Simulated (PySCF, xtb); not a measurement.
Al(F)2(Me)(SH2) (CH₅AlF₂S), SMILES S.[CH3][Al]([F])[F] (of its parts, which are bonded in the computed structure), neutral, multiplicity 1.

GFN2-xTB (xtb) at its own geometry gives an orbital gap of 4.57 eV and a dipole moment of 2.50 D.

The structure is a stationary point at B3LYP-D3(BJ)/def2-SVP. The structure was generated by enumeration; whether it is a known compound was not checked.

Q: What does PySCF with M06-2X/def2-TZVP give? (An estimate is asked for; the answer gives what the named calculation found.)

A: gap 9.83 eV (levels -9.61 and 0.23 eV), dipole 3.34 D.
